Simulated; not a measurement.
Values are calculated unless marked as measured or tabulated.
All-electron atom: As V in [Ar] 3d10 4s1 (the NIST ground configuration).

Code: a radial shooting solver on a logarithmic mesh with Libxc functionals. Model: Dirac Kohn-Sham, AM05, spin-unpolarised, spherical densities, point nucleus.

Energy parts (eV):
total: -61339.095
kinetic: 62708.127
electron-nucleus: -146688.295
Hartree: 24803.741
exchange-correlation: -2162.668

Orbitals (lengths in bohr, moments of r in powers of bohr; <r^-3> diverges for s and p1/2; r(max) is where P^2 peaks):
orbital  occ.  eigenvalue (eV)     <r^2>   r(max)  <r^-3>  small-component weight
1s1/2       2        -11748.20  0.002792  0.02977       -                1.42e-02
2s1/2       2        -1534.499   0.04854   0.1704       -                2.78e-03
2p1/2       2        -1377.266   0.03751   0.1342       -                2.77e-03
2p3/2       4        -1340.778   0.03899   0.1373    1063                2.71e-03
3s1/2       2        -239.8615    0.4128   0.5223       -                6.49e-04
3p1/2       2        -186.9831    0.4362   0.5154       -                5.99e-04
3p3/2       4        -181.9444    0.4512   0.5240   148.0                5.83e-04
3d3/2       4         -91.1054    0.5513   0.4734   17.57                4.62e-04
3d5/2       6         -90.3635    0.5583   0.4762   17.06                4.58e-04
4s1/2       1         -56.8358     3.155    1.492       -                1.16e-04

The highest occupied level is 4s1/2 at -56.836 eV. For comparison, the ionisation energy in NIST's Atomic Spectra Database is 62.8 eV (measured). In exact Kohn-Sham theory the highest level is minus the ionisation energy, but local and semilocal functionals leave it too shallow, through self-interaction and a potential that decays too fast; potentials with the right tail come closer.

Beside tabulated values, note that spin-unpolarised runs miss the spin-polarisation part of the exchange energy of open shells.

Time and hardware: the calculation behind this took 0.11 s of wall time on one thread (processor not recorded).
